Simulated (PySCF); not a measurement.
What does the PBE0-D3(BJ)/def2-SVP structure of `C[NH+](C)[GaH3-]` look like in three dimensions?

Z-matrix in Å and degrees, rows numbered from 1:
```
C 
N   1  1.4620
C   2  1.4612  1  112.91
Ga  2  2.1396  1  111.10  3   125.44
H   1  1.1036  2  111.95  3    56.32
H   1  1.0994  2  108.92  3   -64.06
H   1  1.0980  2  109.52  3   177.98
H   2  1.0207  1  108.77  3  -120.94
H   3  1.0980  2  109.54  1  -178.56
H   3  1.0994  2  108.92  1    63.49
H   3  1.1038  2  111.98  1   -56.84
H   4  1.5855  2   98.86  1   176.83
H   4  1.5851  2   98.91  1    56.68
H   4  1.5853  2   98.13  1   -63.30
```

Of the pairs four or more bonds apart, H5···H11 is among the closest relative to their van der Waals radii: 2.50 Å, 104 % of the sum of Bondi's values. Ga4 (gallium bonded to N and 3 H) is distorted tetrahedral (angles from 98.1° to 117.8°). N2 (nitrogen bonded to 2 C, Ga and H) is distorted tetrahedral (angles from 103.8° to 112.9°).

Level of theory: PySCF 2.14.0, PBE0-D3(BJ)/def2-SVP geometry optimisation, gas phase.

Point group: Cs (every atom within 0.08 Å of its image). Stationary, but not proved a minimum.

Hardware: one thread, Arm Neoverse V1 (aarch64), no GPU, shared host with 32 logical CPUs at a one-minute load of 20. Cost: 39 s of wall time, 0.53 GiB resident at most. This is the geometry optimisation.
